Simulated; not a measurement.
Reactions of CH7BOSi (`CB(O)[SiH3]`).

Gas-phase electronic energies from the program, PBE0-D4/def2-TZVP geometries. CBS: MP2 limit from def2 TZ/QZ plus the TZ coupled-cluster correction, frozen cores. This one scheme is used for every species. Triplets are unrestricted, without spin–orbit coupling. For Br outer-core shells are correlated without core-valence functions, which leaves a few kJ/mol of doubt a bond. Scalar relativity is left out up to krypton. Each species was taken in one conformer, which may not be the lowest.

(1) Order these by ΔE at CCSD(T)/CBS, lowest first. (Best estimate.)
A. `CB(O)[SiH3]` → `[CH2]` (triplet) + `OB[SiH3]`
B. `CB(O)[SiH3]` + `OC1=CC1` → `[SiH3]OC1=CC1` + `CBO`
C. `CB(O)[SiH3]` → `CB[SiH2]O`
D. `CB(O)[SiH3]` + H–F → `OB(F)[SiH3]` + CH₄
E. `CB(O)[SiH3]` + HBr → `CB(O)Br` + SiH₄
F. `CB(O)[SiH3]` + `CSC(O)O` → `CSC(O)[SiH3]` + `CB(O)O`
G. `CB(O)[SiH3]` → `BC[SiH2]O`
H. `CB(O)[SiH3]` + H₂ → `CBO` + SiH₄

Largest T1 diagnostic: 0.014, for `OB[SiH3]`.

Results:

(1) F (-1.78 eV), D (-1.49 eV), E (-1.21 eV), B (-1.11 eV), H (-0.46 eV), G (+0.21 eV), C (+0.66 eV), A (+5.05 eV).

Wall-clock times of runs on species here: PBE0-D4/def2-TZVP vibrational analysis (15 runs), 0.15 s to 3.3 min each. They ran on 2 threads of various AMD EPYC, Arm Neoverse and Intel Xeon processors (where recorded). Some shared hosts; development build.
